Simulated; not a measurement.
Reaction (ligand exchange at a Ga–C bond): `[CH3][Ga]([F])[SH]` + H–F → `[F][Ga]([F])[SH]` + CH₄

Gas-phase electronic energies from the program, PBE0-D4/def2-TZVP geometries. CBS: MP2 limit from def2 TZ/QZ plus the TZ coupled-cluster correction, frozen cores. This one scheme is used for every species. Functionals use def2-TZVPP. For Ga outer-core shells are correlated without core-valence functions, which leaves a few kJ/mol of doubt a bond. Scalar relativity is left out up to krypton. Each species was taken in one conformer, which may not be the lowest.

**Question.** Is it downhill or uphill in electronic energy at CCSD(T)/CBS, and by how much? (Estimate.)

**Answer.** Computed: Downhill: ΔE = -17.2 kcal/mol.

**Question.** What do these levels give: BLYP-D4, revPBE, BHLYP, HF/def2-SVP, CCSD/def2-SVP, SCS-MP2/def2-TZVPP? (An estimate is asked.)

**Answer.** The program gave: BLYP-D4 -20.6, revPBE -19.8, BHLYP -22.1, HF/def2-SVP -26.5, CCSD/def2-SVP -25.5, SCS-MP2/def2-TZVPP -20.7 kcal/mol.

Largest T1 diagnostic among the species: 0.014.

In def2-TZVPP, CCSD(T) changes the Hartree–Fock value by +5.4 kcal/mol (the triples alone add +0.4 kcal/mol) and MP2 changes it by +5.7 kcal/mol. From r2SCAN to r2SCAN0 (25 % exact exchange), in def2-TZVPP and without D4, ΔE moves by +0.9 kcal/mol. The D4 term adds +1.3 kcal/mol with B3LYP and +0.7 kcal/mol with PBE0; it sums over pairs of atoms, weighted by their polarisabilities, and B3LYP, whose exchange is more repulsive, gets the larger term.

B3LYP here is the variant with VWN-RPA as its local correlation; programs differ in this.

Wall times of runs on species here (2 to 8 atoms): BLYP-D4/def2-TZVPP single point (4 runs), 0.15 to 1.7 s each; CCSD(T)/def2-SVP single point (4 runs), 0.15 to 4.1 s each; PBE0-D4/def2-TZVP relaxation (4 runs), 0.76 to 90 s each; PBE0-D4/def2-TZVP vibrational analysis (4 runs), 1.2 to 93 s each. They ran on 2 to 4 threads of Arm Neoverse V1 (where recorded). Some hosts were shared, so the times are rough. The program was a development build.
